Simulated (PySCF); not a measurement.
**Solvent effects on NMR parameters**

Atoms are numbered as in `[CH3:1][n:2]1[cH:3][cH:4][cH:5][c:6]1[O:7][SiH3:8]`; H(Xn) means a hydrogen on atom n.

GIAO PBE0/pcSseg-1 in PySCF 2.14 on one PBE0-D3(BJ)/def2-SVP conformer, non-relativistic, equivalent nuclei averaged. Solvents enter as an IEF-PCM continuum (chloroform with ε = 4.7, water with ε = 78.4) around the gas-phase geometry. Shifts are referred to TMS computed in the same medium.

In chloroform, δ in ppm: C6 148.9, C3 117.4, C4 110.3, C5 87.9, C1 31.2, Si8 -29.9, H(C3) 6.35, H(C4) 6.11, H(C5) 5.44, H(Si8) 5.02, H(C1) 3.43. Dipole moment 1.89 D.

Problem. How does each δ change in the more polar medium?

Solution. 
| atoms | environment | Δδ, water |
| --- | --- | --- |
| C6 | aromatic carbon bearing oxygen | +0.5 |
| C3 | aromatic CH next to a ring nitrogen | +0.9 |
| C4 | aromatic CH | -0.4 |
| C5 | aromatic CH | -0.2 |
| C1 | methyl carbon bonded to N | +0.2 |
| Si8 | silicon bonded to O, 3 H | +0.6 |
| H(C3) | hydrogen on an aromatic CH next to a ring nitrogen | +0.12 |
| H(C4) | hydrogen on an aromatic CH | +0.03 |
| H(C5) | hydrogen on an aromatic CH | +0.05 |
| H(Si8) | hydrogen on a silicon bonded to O | 0.00 |
| H(C1) | hydrogen on a methyl carbon bonded to N | +0.04 |

Changes are relative to chloroform. The dipole moment becomes 2.02 D in water.

Problem. Which nuclei move most (in ppm), and what does the model miss?

Solution. C3 (aromatic CH next to a ring nitrogen, +0.9 ppm) in water. A continuum only polarises the solute; specific hydrogen bonds, the anisotropy of aromatic solvents and changes of geometry or conformer are outside it.

Time and hardware: of two timed runs behind this (PBE0/pcSseg-1 NMR shielding; inputs of 17 atoms), the shorter took 75 s of wall time and the longer 86 s, on one thread (processor not recorded).
